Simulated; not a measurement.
`CO[SiH](O)S` + SiH₄ → `CO[SiH]([SiH3])S` + H₂O  (formal exchange of groups at the Si–O bond)

Program: an electronic-structure code. Geometries: PBE0-D4/def2-TZVP. ΔE: electronic, gas phase. CBS: MP2 limit from def2 TZ/QZ plus the TZ coupled-cluster correction, frozen cores. This one scheme is used for every species. DFT in def2-TZVPP. Each species was taken in one conformer, which may not be the lowest.

```csv
level,ΔE (kJ/mol)
PBE-D4,86.8
r2SCAN-D4,108.0
PBE0-D4,93.9
B2PLYP,116.4
PBE,90.9
HF/def2-TZVPP,136.3
HF/def2-QZVPP,137.3
SCS-MP2/def2-QZVPP,117.6
```

Problem. What does CCSD(T)/CBS give? (Estimate.)

Solution. The program gave: +106.8 kJ/mol. The listed levels differ from it by -20.0, 1.2, -12.9, 9.6, -15.9, 29.5, 30.5, 10.8 kJ/mol.

Largest T1 diagnostic among the species: 0.012.

In def2-TZVPP, CCSD(T) changes the Hartree–Fock value by −25.6 kJ/mol (the triples alone add −3.6 kJ/mol) and MP2 changes it by −21.1 kJ/mol. From PBE to PBE0 (25 % exact exchange), in def2-TZVPP and without D4, ΔE moves by +6.9 kJ/mol.

CCSD(T)/CBS has its own doubt, a few kJ/mol and more with outer-core shells, so smaller differences from it don't rank the levels.

Wall-clock times of runs on species here (3 to 13 atoms): PBE-D4/def2-TZVPP single point (4 runs), 0.25 to 14 s each; CCSD(T)/def2-TZVPP single point (4 runs), 0.3 s to 7.9 min each. They ran on 2 to 4 threads of Arm Neoverse V1 (where recorded). Some hosts were shared with other jobs. The program was a development build.
